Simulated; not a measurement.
The numbers below are computed, except where a source is named.
Ga XXV, 7 electrons, occupied as [He] 2s2 2p3. Code: a radial shooting solver on a logarithmic mesh with Libxc functionals. Model: Dirac Kohn-Sham, LDA (Slater exchange, VWN5 correlation), spin-unpolarised, spherical densities, point nucleus; open shells fill j = l - 1/2 first.

Unscreened Slater integrals over Kohn-Sham orbitals (hartree). Large and small components are both included. Empty in this configuration: 3s1/2.

\begin{tabular}{lr}
integral & value \\ \hline
F0(2p3/2,2p3/2) & 5.0768 \\
F2(2p3/2,2p3/2) & 2.4280 \\
F0(2p3/2,2p1/2) & 5.1212 \\
G2(2p3/2,2p1/2) & 2.4218 \\
F0(2p3/2,2s1/2) & 4.6450 \\
G1(2p3/2,2s1/2) & 2.6220 \\
F0(2p3/2,1s1/2) & 6.8771 \\
G1(2p3/2,1s1/2) & 1.2635 \\
F0(2p3/2,3s1/2) & 2.3872 \\
G1(2p3/2,3s1/2) & 0.25262 \\
F0(2p1/2,2p1/2) & 5.1672 \\
F0(2p1/2,2s1/2) & 4.6772 \\
G1(2p1/2,2s1/2) & 2.6071 \\
F0(2p1/2,1s1/2) & 7.0217 \\
G1(2p1/2,1s1/2) & 1.2914 \\
F0(2p1/2,3s1/2) & 2.3940 \\
G1(2p1/2,3s1/2) & 0.25391 \\
F0(2s1/2,2s1/2) & 4.3723 \\
F0(2s1/2,1s1/2) & 6.1467 \\
G0(2s1/2,1s1/2) & 0.61779 \\
F0(2s1/2,3s1/2) & 2.3322 \\
G0(2s1/2,3s1/2) & 0.20320 \\
F0(1s1/2,1s1/2) & 19.386 \\
F0(1s1/2,3s1/2) & 2.7425 \\
G0(1s1/2,3s1/2) & 0.14757 \\
F0(3s1/2,3s1/2) & 1.8253 \\
\end{tabular}

Timing: the run behind this took 0.05 s of wall time on one thread (processor not recorded).
